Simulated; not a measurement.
Series SiHX3: PBE-D4/def2-SVP single points on relaxed structures, gas phase. Core potentials for I, no spin–orbit coupling. Binding counts from free atoms in the multiplicity of their measured ground term, without zero-point energy. The structures are stationary points that may keep the symmetry of their start.

Estimate the order by binding per atom (eV), lowest first.
A. SiHI3 (singlet)
B. SiH(NMeEt)3 (C9H25N3Si) (singlet)
C. SiH(SiH3)3 (Si4H10) (singlet)
D. SiH(NHEt)3 (C6H19N3Si) (singlet)
E. SiHBr3 (singlet)
F. SiH(vinyl)3 (C6H10Si) (singlet)
G. SiH(NHMe)3 (C3H13N3Si) (singlet)
H. SiHF3 (singlet)

A (2.45), E (2.85), C (2.92), G (3.91), D (4.06), B (4.12), H (4.32), F (4.38).

In full:

```
                species  atoms    state            geometry  HOMO (eV)  LUMO (eV)  gap (eV)  binding per atom (eV)  point group (within 0.1 Å)
                  SiHI3      5  singlet  r2SCAN-D4/def2-SVP      -6.48      -2.88      3.59                   2.45                         C3v
                 SiHBr3      5  singlet  r2SCAN-D4/def2-SVP      -7.16      -1.86      5.30                   2.85                         C3v
                  SiHF3      5  singlet   PBE0-D4/def2-TZVP      -9.31       0.74     10.04                   4.32                         C3v
    SiH(SiH3)3 (Si4H10)     14  singlet     PBE-D4/def2-SVP      -6.98      -0.91      6.07                   2.92                           –
  SiH(vinyl)3 (C6H10Si)     17  singlet   B3LYP-D4/def2-SVP      -6.43      -1.42      5.01                   4.38                           –
 SiH(NHMe)3 (C3H13N3Si)     20  singlet  r2SCAN-D4/def2-SVP      -4.61       0.95      5.56                   3.91                           –
 SiH(NHEt)3 (C6H19N3Si)     29  singlet  r2SCAN-D4/def2-SVP      -4.64       0.95      5.59                   4.06                           –
SiH(NMeEt)3 (C9H25N3Si)     38  singlet     PBE-D4/def2-SVP      -4.46       0.54      5.00                   4.12                           –
```

The gap (eV) runs from 3.59 (SiHI3) to 10.04 (SiHF3).

Wall time of the runs, where recorded: PBE0-D4/def2-TZVP relaxation (5 atoms), 3.3 s; PBE-D4/def2-SVP single point (10 runs, 5 to 38 atoms), 0.4 to 33 s each; PBE0-D4/def2-TZVP single point (8 runs, 5 to 38 atoms), 0.81 to 65 s each; r2SCAN-D4/def2-SVP relaxation (4 runs, 5 to 29 atoms), 7.5 to 89 s each; B3LYP-D4/def2-SVP relaxation (17 atoms), 67 s; PBE-D4/def2-SVP relaxation (2 runs, 14 to 38 atoms), 18 s to 2.3 min each. They ran on 4 threads of various Arm Neoverse and Intel Xeon processors. This isn't a like-for-like benchmark. The hosts were shared, and the program was a development build.
